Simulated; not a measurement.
Reaction (formal exchange of groups at the Se–Ga bond): `[CH3][GaH][Se]C` + `[F][GaH][F]` → `C[Se][Ga]([F])[F]` + `[CH3][GaH2]`

Isolated molecules relaxed with PBE0-D4/def2-TZVP; ΔE leaves out vibrations. CBS: MP2 limit from def2 TZ/QZ plus the TZ coupled-cluster correction, frozen cores. DFT in def2-TZVPP. For Ga, Se outer-core shells are correlated without core-valence functions, which leaves a few kJ/mol of doubt a bond. Scalar relativity is left out up to krypton. One conformer a species, not always the lowest.

```tsv
level	ΔE (kJ/mol)
PBE	22.0
HF/CBS(def2)	17.5
```

Task: What does CCSD(T)/CBS give? (Best estimate.)

Result: Computed: +25.1 kJ/mol. The listed levels differ from it by -3.1, -7.6 kJ/mol.

Largest T1 diagnostic among the species: 0.015.

In def2-TZVPP, CCSD(T) changes the Hartree–Fock value by +6.8 kJ/mol (the triples alone add +1.1 kJ/mol) and MP2 changes it by +9.1 kJ/mol. At CCSD(T), def2-SVP lies −4.7 kJ/mol from the extrapolated value and def2-TZVPP −1.0 kJ/mol. Leaving LDA and LC-ωPBE aside and taking each functional with its dispersion term where it has one, the values, not all of them listed here, spread over 3.6 kJ/mol, from B97M-V to PBE-D4. LDA lies +4.8 kJ/mol from PBE without D4.

CCSD(T)/CBS has its own doubt, a few kJ/mol and more with outer-core shells, so smaller differences from it don't rank the levels.

Wall-clock times of runs on species here (4 to 11 atoms): LC-wPBE/def2-TZVPP single point (3 runs), 0.65 to 3.4 s each; PBE0-D4/def2-TZVPP single point (4 runs), 0.65 to 4.6 s each; PBE0-D4/def2-TZVP relaxation (4 runs), 4.8 to 43 s each; CCSD(T)/def2-TZVPP single point (4 runs), 3.2 s to 5.4 min each. They ran on 2 to 4 threads of Arm Neoverse V1 or Arm Neoverse V2 (where recorded). Some hosts were shared with other jobs. The program was a development build.
